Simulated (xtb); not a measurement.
xtb input (GFN2-xTB):

```bash
xtb mol.xyz --gfn 2 --sp --chrg -1 --uhf 1
```
mol.xyz:
```
4

V      0.02640047    -0.05177735    -0.15770495
O     -1.26537268    -0.95426977    -0.00144501
O     -0.35790681     1.41124491    -0.62617204
F      1.37544724    -0.27388024     0.96090559
```

Output:

```
           -------------------------------------------------
          |                Calculation Setup                |
           -------------------------------------------------

           -------------------------------------------------
          |                 G F N 2 - x T B                 |
           -------------------------------------------------

        Reference                      10.1021/acs.jctc.8b01176
      * Hamiltonian:
        H0-scaling (s, p, d)           1.850000    2.230000    2.230000
        zeta-weighting                 0.500000
      * Dispersion:
        s8                             2.700000
        a1                             0.520000
        a2                             5.000000
        s9                             5.000000
      * Repulsion:
        kExp                           1.500000    1.000000
        rExp                           1.000000
      * Coulomb:
        alpha                          2.000000
        third order                    shell-resolved
        anisotropic                    true
        a3                             3.000000
        a5                             4.000000
        cn-shift                       1.200000
        cn-exp                         4.000000
        max-rad                        5.000000

          ...................................................
          :                      SETUP                      :
          :.................................................:
          :  # basis functions                  22          :
          :  # atomic orbitals                  21          :
          :  # shells                            9          :
          :  # electrons                        25          :
          :  max. iterations                   250          :
          :  Hamiltonian                  GFN2-xTB          :
          :  restarted?                      false          :
          :  GBSA solvation                  false          :
          :  PC potential                    false          :
          :  electronic temp.          300.0000000     K    :
          :  accuracy                    1.0000000          :
          :  -> integral cutoff          0.2500000E+02      :
          :  -> integral neglect         0.1000000E-07      :
          :  -> SCF convergence          0.1000000E-05 Eh   :
          :  -> wf. convergence          0.1000000E-03 e    :
          :  Broyden damping             0.4000000          :
          :  net charge                         -1          :
          :  unpaired electrons                  1          :
          ...................................................

 iter      E             dE          RMSdq      gap      omega  full diag
   1     -9.8485200 -0.984852E+01  0.360E+01    0.41       0.0  T
   2    -12.5886477 -0.274013E+01  0.326E+01    0.62       1.0  T
   3    -13.6055649 -0.101692E+01  0.201E+01    0.89       1.0  T
   4    -15.1003601 -0.149480E+01  0.109E+01    1.32       1.0  T
   5    -14.8474278  0.252932E+00  0.100E+01    1.17       1.0  T
   6    -13.4419638  0.140546E+01  0.244E+01    1.09       1.0  T
   7    -11.4380296  0.200393E+01  0.312E+01    0.40       1.0  T
   8    -15.1337507 -0.369572E+01  0.294E+00    1.44       1.0  T
   9    -15.0563939  0.773569E-01  0.552E+00    1.59       1.0  T
  10    -15.0595300 -0.313616E-02  0.584E+00    1.59       1.0  T
  11    -14.0487006  0.101083E+01  0.200E+01    1.60       1.0  T
  12    -15.1297294 -0.108103E+01  0.119E+00    1.49       1.0  T
  13    -15.1103197  0.194097E-01  0.268E+00    1.54       1.0  T
  14    -15.1317555 -0.214358E-01  0.303E+00    1.49       1.0  T
  15    -15.1328510 -0.109554E-02  0.225E+00    1.48       1.0  T
  16    -15.1322794  0.571645E-03  0.109E+00    1.44       1.0  T
  17    -15.1314353  0.844030E-03  0.827E-01    1.43       1.0  T
  18    -15.1312640  0.171352E-03  0.790E-01    1.43       1.0  T
  19    -15.1314821 -0.218069E-03  0.805E-01    1.43       1.0  T
  20    -15.1319529 -0.470881E-03  0.802E-01    1.44       1.0  T
  21    -15.1327669 -0.814000E-03  0.694E-01    1.44       1.0  T
  22    -15.1334991 -0.732170E-03  0.475E-01    1.45       1.0  T
  23    -15.1337648 -0.265650E-03  0.311E-01    1.45       1.0  T
  24    -15.1338639 -0.991418E-04  0.192E-01    1.46       1.0  T
  25    -15.1339065 -0.425850E-04  0.102E-01    1.46       1.0  T
  26    -15.1339186 -0.121204E-04  0.455E-02    1.46       1.1  T
  27    -15.1339215 -0.291040E-05  0.161E-02    1.46       3.1  T
  28    -15.1339219 -0.349282E-06  0.342E-03    1.46      14.6  T
  29    -15.1339219 -0.227503E-07  0.141E-03    1.46      35.5  T
  30    -15.1339219 -0.113362E-08  0.153E-04    1.46     326.1  T
  31    -15.1339219  0.738805E-10  0.214E-04    1.46     233.9  T

   *** convergence criteria satisfied after 31 iterations ***

         #    Occupation            Energy/Eh            Energy/eV
      -------------------------------------------------------------
         1        2.0000           -0.5956759             -16.2092
       ...           ...                  ...                  ...
         7        2.0000           -0.2586218              -7.0375
         8        2.0000           -0.2476618              -6.7392
         9        2.0000           -0.2443412              -6.6489
        10        2.0000           -0.2391285              -6.5070
        11        2.0000           -0.2287984              -6.2259
        12        2.0000           -0.2143850              -5.8337
        13        1.0000           -0.1616244              -4.3980 (HOMO)
        14                         -0.1080007              -2.9388 (LUMO)
        15                         -0.0769225              -2.0932
        16                          0.0158291               0.4307
        17                          0.0162865               0.4432
        18                          0.2350817               6.3969
       ...                                ...                  ...
        21                          0.6652229              18.1016
      -------------------------------------------------------------
                  HL-Gap            0.0536237 Eh            1.4592 eV
             Fermi-level           -0.1614086 Eh           -4.3922 eV

 SCC (total)                   0 d,  0 h,  0 min,  0.003 sec
 SCC setup                      ...        0 min,  0.000 sec (  1.900%)
 Dispersion                     ...        0 min,  0.000 sec (  0.710%)
 classical contributions        ...        0 min,  0.000 sec (  0.307%)
 integral evaluation            ...        0 min,  0.000 sec ( 11.515%)
 iterations                     ...        0 min,  0.002 sec ( 70.809%)
 molecular gradient             ...        0 min,  0.000 sec ( 13.404%)
 printout                       ...        0 min,  0.000 sec (  1.180%)

         :::::::::::::::::::::::::::::::::::::::::::::::::::::
         ::                     SUMMARY                     ::
         :::::::::::::::::::::::::::::::::::::::::::::::::::::
         :: total energy             -15.091092100931 Eh    ::
         :: gradient norm              0.052910871987 Eh/a0 ::
         :: HOMO-LUMO gap              1.459174240350 eV    ::
         ::.................................................::
         :: SCC energy               -15.133921785916 Eh    ::
         :: -> isotropic ES            0.211292278139 Eh    ::
         :: -> anisotropic ES          0.007940647597 Eh    ::
         :: -> anisotropic XC         -0.005258549654 Eh    ::
         :: -> dispersion             -0.001967082758 Eh    ::
         :: repulsion energy           0.042829684985 Eh    ::
         :: add. restraining           0.000000000000 Eh    ::
         :: total charge              -1.000000000000 e     ::
         :::::::::::::::::::::::::::::::::::::::::::::::::::::

           -------------------------------------------------
          |                Property Printout                |
           -------------------------------------------------

    * Orbital Energies and Occupations

         #    Occupation            Energy/Eh            Energy/eV
      -------------------------------------------------------------
         1        2.0000           -0.5956759             -16.2092
         2        2.0000           -0.4708654             -12.8129
         3        2.0000           -0.4401390             -11.9768
         4        2.0000           -0.2855174              -7.7693
         5        2.0000           -0.2822426              -7.6802
         6        2.0000           -0.2817880              -7.6678
         7        2.0000           -0.2586218              -7.0375
         8        2.0000           -0.2476618              -6.7392
         9        2.0000           -0.2443412              -6.6489
        10        2.0000           -0.2391285              -6.5070
        11        2.0000           -0.2287984              -6.2259
        12        2.0000           -0.2143850              -5.8337
        13        1.0000           -0.1616244              -4.3980 (HOMO)
        14                         -0.1080007              -2.9388 (LUMO)
        15                         -0.0769225              -2.0932
        16                          0.0158291               0.4307
        17                          0.0162865               0.4432
        18                          0.2350817               6.3969
        19                          0.4927720              13.4090
        20                          0.5795526              15.7704
        21                          0.6652229              18.1016
      -------------------------------------------------------------
                  HL-Gap            0.0536237 Eh            1.4592 eV
             Fermi-level           -0.1614086 Eh           -4.3922 eV

     #   Z          covCN         q      C6AA      α(0)
     1  23 V        2.150     0.503   211.124    33.766
     2   8 O        0.738    -0.529    24.498     6.633
     3   8 O        0.738    -0.529    24.498     6.633
     4   9 F        0.674    -0.445    14.117     4.435

 Mol. C6AA /au·bohr⁶  :        748.906505
 Mol. C8AA /au·bohr⁸  :      43267.220104
 Mol. α(0) /au        :         51.467114

Wiberg/Mayer (AO) data.
largest (>0.10) Wiberg bond orders for each atom

 ---------------------------------------------------------------------------
     #   Z sym  total        # sym  WBO       # sym  WBO       # sym  WBO
 ---------------------------------------------------------------------------
     1  23 V    5.183 --     2 O    2.137     3 O    2.137     4 F    0.909
     2   8 O    2.299 --     1 V    2.137     3 O    0.120
     3   8 O    2.299 --     1 V    2.137     2 O    0.120
     4   9 F    0.993 --     1 V    0.909
 ---------------------------------------------------------------------------

Topologies differ in total number of bonds
Writing topology from bond orders to xtbtopo.mol

molecular dipole:
                 x           y           z       tot (Debye)
 q only:        0.492      -0.276      -0.330
   full:        1.452      -0.668      -0.420       4.201
molecular quadrupole (traceless):
                xx          xy          yy          xz          yz          zz
 q only:       -2.389      -1.097      -1.381      -3.799       3.149       3.771
  q+dip:       -2.293      -1.250      -1.162      -4.425       3.272       3.455
   full:       -2.370      -1.701      -1.801      -4.833       3.874       4.171

           -------------------------------------------------
          | TOTAL ENERGY              -15.091092100931 Eh   |
          | GRADIENT NORM               0.052910871987 Eh/α |
          | HOMO-LUMO GAP               1.459174240350 eV   |
           -------------------------------------------------

------------------------------------------------------------------------
Note: The following floating-point exceptions are signalling: IEEE_UNDERFLOW_FLAG IEEE_DENORMAL
normal termination of xtb
------------------------------------------------------------------------
 total:
 SCF:
```
